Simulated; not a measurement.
Values are calculated unless marked as measured or tabulated.
Ionisation of the radon ion Rn+, [Hg] 6p5, to [Hg] 6p4 as the strength of local exchange is varied. Code: a radial shooting solver on a logarithmic mesh with Libxc functionals. Model: non-relativistic Kohn-Sham, Slater X-alpha exchange (alpha = 2/3 is LDA exchange), no correlation, spin-polarised, spherical densities, point nucleus; open shells are filled with parallel spins first (spin-orbit coupling, left out, can overturn this in heavy ions); relativity is left out, which matters for an element this heavy.

alpha = 0.595: E(Rn+) (hartree) -21811.9208; exchange (hartree) -331.8973; IE (eV) 17.708; -e of the level emptied (eV) 13.661 (6p); <r> of it (bohr) 2.460
alpha = 0.667: E(Rn+) (hartree) -21852.1200; exchange (hartree) -372.7419; IE (eV) 18.491; -e of the level emptied (eV) 14.422 (6p); <r> of it (bohr) 2.427
alpha = 0.677: E(Rn+) (hartree) -21857.7090; exchange (hartree) -378.4264; IE (eV) 18.601; -e of the level emptied (eV) 14.529 (6p); <r> of it (bohr) 2.422
alpha = 0.911: E(Rn+) (hartree) -21988.8979; exchange (hartree) -512.2513; IE (eV) 21.269; -e of the level emptied (eV) 17.143 (6p); <r> of it (bohr) 2.324
alpha = 0.949: E(Rn+) (hartree) -22010.2753; exchange (hartree) -534.1297; IE (eV) 21.718; -e of the level emptied (eV) 17.586 (6p); <r> of it (bohr) 2.309

NIST Atomic Spectra Database: 19.0 +/- 0.06 eV (theoretical). The Delta-SCF value meets it near alpha = 0.71. Relativity is left out here, which matters for elements this heavy. Open shells are spherical and high-spin; term and fine-structure splittings are not resolved.

Cost: 10 timed runs behind this took 0.23 to 0.25 s of wall time each (median 0.24 s), on one thread (processor not recorded).
